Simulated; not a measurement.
Reaction (cleavage of the Al–B bond): `[CH3][AlH][B](C)F` + `NC[SiH3]` → `[CH3][AlH][NH]C[SiH3]` + `CBF`

Gas-phase electronic energies from the program, PBE0-D4/def2-TZVP geometries. CCSD(T)/CBS is the MP2 limit (def2-TZVPP, def2-QZVPP) plus CCSD(T) − MP2 in def2-TZVPP, frozen cores. This one scheme is used for every species. Functionals use def2-TZVPP. One conformer a species, not always the lowest.

```csv
level,ΔE (eV)
r2SCAN-D4,-1.53
MP2/def2-TZVPP,-1.63
```

Problem. What does CCSD(T)/CBS give? (Best estimate.)

Solution. Computed: -1.52 eV. The listed levels differ from it by -0.01, -0.11 eV.

Largest T1 diagnostic among the species: 0.012.

The D4 term adds −0.04 eV with B3LYP and −0.02 eV with PBE0; it sums over pairs of atoms, weighted by their polarisabilities, and B3LYP, whose exchange is more repulsive, gets the larger term.

B3LYP here is the variant with VWN-RPA as its local correlation; programs differ in this.

CCSD(T)/CBS has its own doubt, a few kJ/mol and more with outer-core shells, so smaller differences from it don't rank the levels.

Wall times of runs on species here (7 to 15 atoms): PBE0-D4/def2-TZVPP single point (4 runs), 1.7 to 2.6 s each; CCSD(T)/def2-TZVPP single point (4 runs), 12 s to 3.4 min each. They ran on 2 to 4 threads of various AMD EPYC, Arm Neoverse and Intel Xeon processors. The hosts were shared, so the times are rough. The program was a development build.
